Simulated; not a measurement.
Computed with an electronic-structure code on PBE0-D4/def2-TZVP structures; ΔE is electronic, products minus reactants. CCSD(T)/CBS adds triple-zeta CCSD(T) − MP2 to the extrapolated MP2 energy (def2 sets, frozen cores). This one scheme is used for every species. Functionals use def2-TZVPP. One conformer a species, not always the lowest.

Consider the ligand exchange at the Si–C bond: `F[SiH](F)C[O][AlH2]` + HCl → `F[SiH](F)Cl` + `C[O][AlH2]`.

`F[SiH](F)C[O][AlH2]`:

Cartesian coordinates in Å:
```
F -0.393 -0.618 2.976
Si 0.182 -0.892 1.518
F 0.041 -2.449 1.247
C -0.799 0.074 0.258
O -0.184 -0.107 -0.995
Al 0.534 0.943 -2.113
H 1.621 -0.556 1.503
H -0.850 1.133 0.554
H -1.834 -0.290 0.226
H 1.123 0.273 -3.410
H 0.559 2.487 -1.763
```

HCl:

```xyz
2

Cl   -0.341   -0.311   -0.442
H     0.341    0.311    0.442
```

`F[SiH](F)Cl`:

```xyz
5

F     1.020   -0.129   -1.214
Si    0.066   -0.062    0.040
F    -0.855   -1.342    0.008
Cl   -1.093    1.584   -0.104
H     0.861   -0.052    1.270
```

`C[O][AlH2]`:

```xyz
8

C     1.018   -0.745   -0.015
O     0.254    0.303    0.504
Al   -1.235    0.983    0.100
H     2.000   -0.376   -0.328
H     0.543   -1.224   -0.881
H     1.176   -1.511    0.751
H    -2.040    0.380   -1.125
H    -1.716    2.190    0.994
```

```json
{"level": "ωB97X-V", "ΔE (kJ/mol)": "-112.6"}
{"level": "PBE0", "ΔE (kJ/mol)": "-114.6"}
```

(1) What does CCSD(T)/CBS give? (Best estimate.)

Largest T1 diagnostic among the species: 0.013.

Results:

(1) The program gave: -113.3 kJ/mol. The listed levels differ from it by 0.7, -1.3 kJ/mol.

The D4 term adds +4.9 kJ/mol with B3LYP and +3.0 kJ/mol with PBE0; it sums over pairs of atoms, weighted by their polarisabilities, and B3LYP, whose exchange is more repulsive, gets the larger term. From PBE to PBE0 (25 % exact exchange), in def2-TZVPP and without D4, ΔE moves by −3.2 kJ/mol.

B3LYP here is the variant with VWN-RPA as its local correlation; programs differ in this.

CCSD(T)/CBS has its own doubt, a few kJ/mol and more with outer-core shells, so smaller differences from it don't rank the levels.

Wall times of runs on species here (2 to 11 atoms): PBE0-D4/def2-TZVPP single point (4 runs), 0.2 to 3.8 s each; wB97X-V/def2-TZVPP single point (4 runs), 0.6 to 10 s each; CCSD(T)/def2-TZVPP single point (4 runs), 0.25 s to 5.3 min each; PBE0-D4/def2-TZVP relaxation (4 runs), 0.65 to 81 s each; PBE0-D4/def2-TZVP vibrational analysis (3 runs), 1.5 to 52 s each. They ran on 2 to 4 threads of Arm Neoverse V2 (where recorded). Some hosts were shared with other jobs. The program was a development build.
